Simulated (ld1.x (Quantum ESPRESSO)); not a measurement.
**Pseudopotential generation for Se: ultrasoft, PBE, scalar-relativistic.**

Se, ultrasoft, made with ld1.x (Quantum ESPRESSO) 7.5 (PBE, scalar-relativistic). Core [Ar], reference 3d10 4s2 4p3 (charge +1). Waves: 4s (bound): rcut 1.50, rcutus 1.65 bohr; 4s channel at -0.15 Ry: rcut 1.50, rcutus 1.65 bohr; 4p (bound): rcut 1.50, rcutus 2.05 bohr; 4p channel at 1.4 Ry: rcut 1.50, rcutus 2.05 bohr; 3d (bound): rcut 1.05, rcutus 1.15 bohr; 3d channel at -2.65 Ry: rcut 1.05, rcutus 1.15 bohr. Local part: all-electron potential smoothed inside 1.90 bohr (lloc = -2). Core correction: a·sin(br)/r model core, default radius (core density twice the valence density). Augmentation charge: PSQ, inside the norm-conserving radii.

**Question.** Estimate the cutoffs (Ry, on a coarse ladder) from which the occupation-weighted sum of valence levels, in a spherical-Bessel basis at the reference potential, stays within 10 and 1 mRy of its value at 400 Ry.

**Answer.** 110 Ry and 180 Ry.

**Question.** Does the potential have ghost states?

**Answer.** No extra level below or beside the all-electron valence levels (s, p, d, f tested).

**Question.** Is the overlap operator S = 1 + Σ q|β⟩⟨β| positive definite (Bessel basis up to 400 Ry)?

**Answer.** Yes: its lowest eigenvalue is 0.40 (s channel).

**Question.** Which valence shell sets the plane-wave cutoff?

**Answer.** 3d: its level needs 110 Ry to come within 1 mRy, against 15 Ry for 4s.

Its largest configuration-test error is -13 meV (3d10 4s2 4p0). 3 of 7 tests not solved or not reliable. Not counted: 3d9 4s2 4p4 (pseudo-atom not self-consistent, printed error -8.3 eV); 3d10 4s1 4p5 (solver errors, printed error -2992 eV); 3d10 4s0 4p6 (solver errors, printed error -2973 eV).

The calculation behind this took 2.5 s (wall time) on one thread (processor not recorded).
